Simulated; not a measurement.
# Which method gave which barrier?

Saddle point of CH$_{5}$AlClN, singlet (CH₅AlClN ([CH3][Al]([NH2])[Cl]) → CH₂AlCl ([CH2][Al][Cl]) + NH₃ (still joined by a long Al–N bond); bonds formed: N2–H4; bonds broken: C3–H4; bonds weakened to dative contacts: Al1–N2), PBE0-D4/def2-TZVP structure:

Al1  (-0.942, 0.249, 0.272)
N2  (0.553, 0.822, -0.811)
C3  (0.031, -1.264, 0.698)
H4  (0.876, -0.153, -0.119)
Cl5  (-2.314, 1.740, 0.815)
H6  (0.584, 0.746, -1.820)
H7  (1.086, 1.636, -0.531)
H8  (-0.031, -1.812, 1.636)
H9  (0.157, -1.963, -0.138)
(Å)

Computed with an electronic-structure code (basis: def2-TZVPP, with def2-QZVPP for the basis limit); correlated methods freeze the cores. B3LYP uses VWN-RPA correlation. Extrapolation: Hartree–Fock as exp(−7.88 √X), correlation as X^−2.97. Four methods, as single points on the PBE0-D4 structures, gave these electronic barriers from the start structure: 69.52, 73.55, 79.57, 89.41 kcal/mol.

(1) The methods were, in alphabetical order, B3LYP-D4, BHLYP-D4, BLYP-D4, HF. Which gave which? (A judgement: the text doesn't fix the answer.)

No T1 diagnostic of these runs exceeds 0.014.

## Answers

(1) By the calculation: BLYP-D4 69.52; B3LYP-D4 73.55; BHLYP-D4 79.57; HF 89.41 kcal/mol. For comparison, CCSD(T) at an estimated basis limit (MP2 extrapolated from triple and quadruple zeta, plus CCSD(T) − MP2 in triple zeta) gives 75.18 kcal/mol.

Labels in which every atom is bracketed show which atoms are joined, not bond orders.

For scale, one of the runs: CCSD(T)/def2-TZVPP, 216 basis functions, launched by `dft run in.yaml --threads 4 --pin off --events-out ev --progress --plain --max-ram 9574MiB`. Time: 47 s of wall clock on 4 CPU threads of an Arm Neoverse V1; the host was shared. Peak host memory: 3 GiB.
